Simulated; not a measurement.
Species: Am V. Configuration: [Rn] 5f(5/2: 4, 7/2: 0) 7s1 (not the ground configuration). Method: Dirac Kohn-Sham, PBE, spin-unpolarised, spherical densities, finite nucleus; Fermi nuclear charge, rms radius 5.9048 fm; computed with a radial shooting solver on a logarithmic mesh with Libxc functionals.

Radial electron density D(r) = 4 pi r^2 rho(r):

```
   r/bohr * D(r) (the largest magnitude, 185, reaches the edge; | marks zero)
0.0005291 |  *
 0.000616 |   *
0.0007228 |    *
0.0008415 |     *
0.0009796 |       *
  0.00114 |         *
 0.001338 |           *
 0.001558 |             *
 0.001814 |               *
 0.002129 |                   *
 0.002478 |                      *
 0.002885 |                         *
 0.003358 |                             *
 0.003941 |                                 *
 0.004588 |                                    *
 0.005341 |                                       *
 0.006268 |                                          *
 0.007297 |                                           *
 0.008495 |                                            *
 0.009889 |                                           *
   0.0116 |                                         *
  0.01351 |                                        *
  0.01573 |                                      *
  0.01846 |                                      *
  0.02149 |                                        *
  0.02501 |                                           *
  0.02912 |                                                *
  0.03417 |                                                    *
  0.03978 |                                                      *
  0.04631 |                                                     *
  0.05435 |                                                *
  0.06327 |                                             *
  0.07366 |                                            *
  0.08575 |                                               *
   0.1006 |                                                   *
   0.1171 |                                                     *
   0.1364 |                                                *
     0.16 |                                       *
   0.1863 |                                 *
   0.2169 |                                  *
   0.2525 |                                     *
   0.2963 |                                      *
    0.345 |                               *
   0.4016 |                      *
   0.4713 |               *
   0.5486 |             *
   0.6387 |            *
   0.7435 |          *
   0.8726 |        *
    1.016 |     *
    1.183 |    *
    1.388 |   *
    1.616 |  *
    1.881 | *
    2.189 |*
    2.569 *
    2.991 *
    3.482 *
    4.086 *
    4.757 *
    5.538 *
    6.447 *
```

D(r) has 4 maxima, at r = 0.00829, 0.0401, 0.113, 0.276 bohr, and minima at 0.0173, 0.0708, 0.199 bohr, inside which lie 2.10, 10.86, 30.21 electrons.

Time and hardware: the calculation behind this took 0.26 s of wall time on one thread (processor not recorded).
